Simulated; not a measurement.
Consider the β-hydride elimination: `C[N](C)[InH][F]` → `[F][InH2]` + `C=NC`.

Program: an electronic-structure code. Geometries: PBE0-D4/def2-TZVP. ΔE: electronic, gas phase. CBS: MP2 limit from def2 TZ/QZ plus the TZ coupled-cluster correction, frozen cores. DFT in def2-TZVPP. B3LYP here is the variant with VWN-RPA as its local correlation; programs differ in this. HSE06 is defined as in plane-wave codes. Elements past krypton have def2 core potentials. For In outer-core shells are correlated without core-valence functions, which leaves a few kJ/mol of doubt a bond. Each species was taken in one conformer, which may not be the lowest.

`C[N](C)[InH][F]`:

```xyz
12

C     0.603   -1.046    0.665
N    -0.035    0.019   -0.067
C    -0.494   -0.377   -1.372
In   -0.235    1.843    0.704
F     0.583    1.743    2.485
H     1.482   -1.432    0.127
H    -0.081   -1.894    0.818
H     0.933   -0.697    1.645
H     0.334   -0.733   -2.003
H    -0.972    0.455   -1.896
H    -1.228   -1.195   -1.312
H    -0.889    3.315    0.206
```

`[F][InH2]`:

Z-matrix (Å, degrees):
```
In
F 1 1.961
H 1 1.702 2 110.4
H 1 1.702 2 110.4 3 180.0
```

`C=NC`:

Z-matrix (Å, degrees):
```
C
N 1 1.439
H 1 1.093 2 109.0
H 1 1.093 2 109.1 3 116.1
H 1 1.100 2 113.7 3 -121.9
C 2 1.257 1 117.9 3 121.5
H 6 1.090 2 119.4 1 -179.9
H 6 1.100 2 123.2 1 0.1
```

CCSD(T)/CBS gives +31.4 kcal/mol.

**Question.** Another level gave +27.3 kcal/mol. Which?
A. B3LYP/def2-TZVPP
B. MP2/def2-TZVPP
C. HSE06-D4/def2-TZVPP
D. revPBE-D4/def2-TZVPP

**Answer.** D. revPBE-D4 27.3, B3LYP 23.0, MP2/def2-TZVPP 33.0, HSE06-D4 30.9 kcal/mol.

Largest T1 diagnostic among the species: 0.016.

From BLYP to BHLYP (50 % exact exchange), in def2-TZVPP and without D4, ΔE moves by +6.0 kcal/mol. The D4 term adds +3.8 kcal/mol with B3LYP and +2.1 kcal/mol with PBE0; it sums over pairs of atoms, weighted by their polarisabilities, and B3LYP, whose exchange is more repulsive, gets the larger term. In def2-TZVPP, CCSD(T) changes the Hartree–Fock value by +9.2 kcal/mol (the triples alone add +0.7 kcal/mol) and MP2 changes it by +13.3 kcal/mol.

CCSD(T)/CBS has its own doubt, a few kJ/mol and more with outer-core shells, so smaller differences from it don't rank the levels.

Wall-clock times of runs on species here (4 to 12 atoms): HSE06-D4/def2-TZVPP single point, 0.9 s on 2 threads; revPBE-D4/def2-TZVPP single point (3 runs), 0.8 to 1.4 s each on 2 to 4 threads; PBE-D4/def2-TZVPP single point (3 runs), 0.9 to 1.7 s each on 2 to 4 threads; CCSD(T)/def2-TZVPP single point (3 runs), 5.5 s to 2.5 min each on 2 to 4 threads; PBE0-D4/def2-TZVP relaxation (3 runs), 6 to 24 s each on 2 to 4 threads; PBE0-D4/def2-TZVP vibrational analysis (3 runs), 18 s to 2 min each on 2 to 4 threads. The processor was Intel Xeon Platinum 8488C (where recorded). Some hosts were shared, and the program was a development build.
